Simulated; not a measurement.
Q: The mean radii <r> (bohr) of the occupied orbitals of an atom or ion are listed with their occupations. Method: scalar-relativistic Kohn-Sham, PBE, spin-polarised, spherical densities, finite nucleus; Fermi nuclear charge, rms radius of each element as measured or else 0.836 A^(1/3) + 0.57 fm; computed with a radial shooting solver on a logarithmic mesh with Libxc functionals.

orbital  occ.      <r>
1s down     1  0.01069
1s up       1  0.01069
2s up       1  0.04483
2s down     1  0.04483
2p up       3  0.04412
2p down     3  0.04412
3s up       1   0.1165
3s down     1   0.1165
3p up       3   0.1247
3p down     3   0.1247
3d up       5   0.1146
3d down     5   0.1146
4s up       1   0.2489
4s down     1   0.2489
4p up       3   0.2757
4p down     3   0.2757
4d up       5   0.2847
4d down     5   0.2846
4f up       7   0.2720
4f down     7   0.2720
5s up       1   0.4966
5s down     1   0.4966
5p up       3   0.5696
5p down     3   0.5696
5d up       5   0.6490
5d down     5   0.6487
6s up       1    1.051
6s down     1    1.046
6p up       3    1.312
6p down     3    1.302
5f up       7   0.8287
5f down     7   0.8232
6d up       3    1.814

Name the element and its charge. Open shells, if any, are filled with parallel spins first.

A: Z = 107, bohrium, charge +4: Bh4+ in [Rn] 5f14 6d3. The 1s radius gives Z: for a bare nucleus <r> = (2 gamma + 1)/(2Z) with gamma = sqrt(1 - (Z/c)^2), 0.01051 bohr for Z = 107, and screening makes it slightly larger (0.01069 here). The occupations add up to 103, and the charge is Z minus that.

The run behind this took 0.41 s (wall time) on one thread (processor not recorded).
